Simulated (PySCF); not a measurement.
Isomers of C9H18, from PBE0-D3(BJ)/def2-SVP geometry optimisation, gas phase (PySCF 2.14.0). One conformer each, no zero-point energy, no frequencies.

Task: Which is lowest in electronic energy at this level?
A. `[CH2:1]=[C:2]([CH3:3])[CH2:4][C:5]([CH3:6])([CH3:7])[CH2:8][CH3:9]` with C1–C2–C4–C5 -86°, C2–C4–C5–C6 66°, C4–C5–C8–C9 -175° (2,4,4-trimethyl-1-hexene): A = 2213, B = 1051, C = 940.0 MHz, dipole 0.50 D
B. `[CH3:1][C:2]([CH3:3])([CH3:4])[CH:5]1[CH2:6][CH2:7][CH2:8][CH2:9]1` with C2–C5–C6–C7 -169°, C5–C6–C7–C8 25°, C6–C7–C8–C9 0°, C7–C8–C9–C5 -25°: A = 2722, B = 1101, C = 980.0 MHz, dipole 0.01 D
C. `[CH3:1][CH:2]([CH3:3])[CH:4]1[CH2:5][CH2:6][CH2:7][CH2:8][CH2:9]1` with C1–C2–C4–C5 -58°, C2–C4–C5–C6 -176°, C4–C5–C6–C7 -56°, C5–C6–C7–C8 55°, C6–C7–C8–C9 -54°: A = 2843, B = 1014, C = 906.1 MHz, dipole 0.04 D
D. `[CH3:1][C@@H:2]([CH:3]1[CH2:4][CH2:5]1)[C:6]([CH3:7])([CH3:8])[CH3:9]` with C1–C2–C3–C4 -72°: A = 2352, B = 1177, C = 988.1 MHz, dipole 0.07 D
E. `[CH3:1][C@@H:2]1[CH2:3][CH2:4][CH2:5][CH2:6][CH2:7][C@H:8]1[CH3:9]` with C1–C2–C3–C4 165°, C2–C3–C4–C5 89°, C3–C4–C5–C6 -39°, C4–C5–C6–C7 -39°: A = 2175, B = 1361, C = 936.9 MHz, dipole 0.03 D
F. `[CH3:1][CH2:2][CH2:3][CH2:4][CH2:5][C:6]1([CH3:7])[CH2:8][CH2:9]1` with C1–C2–C3–C4 180°, C2–C3–C4–C5 180°, C3–C4–C5–C6 177°, C4–C5–C6–C7 64°: A = 4268, B = 558.8, C = 539.1 MHz, dipole 0.18 D

Result: C. That is `CC(C)C1CCCCC1`, 6.1 kcal/mol below the next.

```json
{"SMILES": "CC(C)C1CCCCC1", "mapped SMILES": "[CH3:1][CH:2]([CH3:3])[CH:4]1[CH2:5][CH2:6][CH2:7][CH2:8][CH2:9]1", "E (Eh)": "-353.15780", "relative (kcal/mol)": "0.0", "relative (kJ/mol)": "0.0", "dipole (D)": "0.04"}
{"SMILES": "C[C@@H]1CCCCC[C@H]1C", "mapped SMILES": "[CH3:1][C@@H:2]1[CH2:3][CH2:4][CH2:5][CH2:6][CH2:7][C@H:8]1[CH3:9]", "E (Eh)": "-353.14815", "relative (kcal/mol)": "6.1", "relative (kJ/mol)": "25.3", "dipole (D)": "0.03"}
{"SMILES": "CC(C)(C)C1CCCC1", "mapped SMILES": "[CH3:1][C:2]([CH3:3])([CH3:4])[CH:5]1[CH2:6][CH2:7][CH2:8][CH2:9]1", "E (Eh)": "-353.14774", "relative (kcal/mol)": "6.3", "relative (kJ/mol)": "26.4", "dipole (D)": "0.01"}
{"SMILES": "C=C(C)CC(C)(C)CC", "mapped SMILES": "[CH2:1]=[C:2]([CH3:3])[CH2:4][C:5]([CH3:6])([CH3:7])[CH2:8][CH3:9]", "E (Eh)": "-353.11751", "relative (kcal/mol)": "25.3", "relative (kJ/mol)": "105.8", "dipole (D)": "0.50"}
{"SMILES": "CCCCCC1(C)CC1", "mapped SMILES": "[CH3:1][CH2:2][CH2:3][CH2:4][CH2:5][C:6]1([CH3:7])[CH2:8][CH2:9]1", "E (Eh)": "-353.11640", "relative (kcal/mol)": "26.0", "relative (kJ/mol)": "108.7", "dipole (D)": "0.18"}
{"SMILES": "C[C@@H](C1CC1)C(C)(C)C", "mapped SMILES": "[CH3:1][C@@H:2]([CH:3]1[CH2:4][CH2:5]1)[C:6]([CH3:7])([CH3:8])[CH3:9]", "E (Eh)": "-353.11366", "relative (kcal/mol)": "27.7", "relative (kJ/mol)": "115.9", "dipole (D)": "0.07"}
```

As drawn, the highest has a three-membered ring and a quaternary carbon, which the lowest lacks.

Cost: 6 timed runs behind this (PBE0-D3(BJ)/def2-SVP geometry optimisation; inputs of 27 atoms) took 99 s to 8.1 min of wall time each (median 3 min), on one thread of various AMD EPYC and Arm Neoverse processors (where recorded). Some hosts were shared with other jobs, which can slow a run.
